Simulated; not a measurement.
Values are calculated unless marked as measured or tabulated.
Isoelectronic series with 9 electrons, each ion in its NIST ground configuration. Level of theory: scalar-relativistic Kohn-Sham, PBEsol, spin-polarised, spherical densities, point nucleus; open shells are filled with parallel spins first (spin-orbit coupling, left out, can overturn this in heavy ions) (a radial shooting solver on a logarithmic mesh with Libxc functionals). Total energies (hartree) and mean radii <r> (bohr):

[
 {"ion": "F", "configuration": "[He] 2s2 2p5", "E (hartree)": "-99.46304", "2p down": "1.127", "2p up": "1.088"},
 {"ion": "Si5+", "configuration": "[He] 2s2 2p5", "E (hartree)": "-279.40246", "2p down": "0.5089", "2p up": "0.5051"},
 {"ion": "K10+", "configuration": "[He] 2s2 2p5", "E (hartree)": "-554.38442", "2p down": "0.3347", "2p up": "0.3332"},
 {"ion": "Cr15+", "configuration": "[He] 2s2 2p5", "E (hartree)": "-925.34959", "2p down": "0.2496", "2p up": "0.2488"},
 {"ion": "Cu20+", "configuration": "[He] 2s2 2p5", "E (hartree)": "-1393.70251", "2p down": "0.1988", "2p up": "0.1984"},
 {"ion": "Se25+", "configuration": "[He] 2s2 2p5", "E (hartree)": "-1961.26433", "2p down": "0.1651", "2p up": "0.1648"},
 {"ion": "Ru35+", "configuration": "[He] 2s2 2p5", "E (hartree)": "-3403.55059", "2p down": "0.1228", "2p up": "0.1226"},
 {"ion": "In40+", "configuration": "[He] 2s2 2p5", "E (hartree)": "-4284.31615", "2p down": "0.1086", "2p up": "0.1085"},
 {"ion": "Xe45+", "configuration": "[He] 2s2 2p5", "E (hartree)": "-5276.51037", "2p down": "0.09727", "2p up": "0.09716"},
 {"ion": "Pr50+", "configuration": "[He] 2s2 2p5", "E (hartree)": "-6384.7737", "2p down": "0.08792", "2p up": "0.08784"},
 {"ion": "Gd55+", "configuration": "[He] 2s2 2p5", "E (hartree)": "-7614.6036", "2p down": "0.08009", "2p up": "0.08002"},
 {"ion": "Tm60+", "configuration": "[He] 2s2 2p5", "E (hartree)": "-8972.5299", "2p down": "0.07343", "2p up": "0.07337"},
 {"ion": "W65+", "configuration": "[He] 2s2 2p5", "E (hartree)": "-10466.3490", "2p down": "0.06769", "2p up": "0.06764"},
 {"ion": "Au70+", "configuration": "[He] 2s2 2p5", "E (hartree)": "-12105.4445", "2p down": "0.06268", "2p up": "0.06264"},
 {"ion": "Po75+", "configuration": "[He] 2s2 2p5", "E (hartree)": "-13901.2330", "2p down": "0.05827", "2p up": "0.05823"},
 {"ion": "Ac80+", "configuration": "[He] 2s2 2p5", "E (hartree)": "-15867.8030", "2p down": "0.05435", "2p up": "0.05431"},
 {"ion": "Pu85+", "configuration": "[He] 2s2 2p5", "E (hartree)": "-18022.8581", "2p down": "0.05084", "2p up": "0.05081"}
]

Cost: 17 timed runs behind this took 0.05 to 0.06 s of wall time each (median 0.06 s), on one thread (processor not recorded).
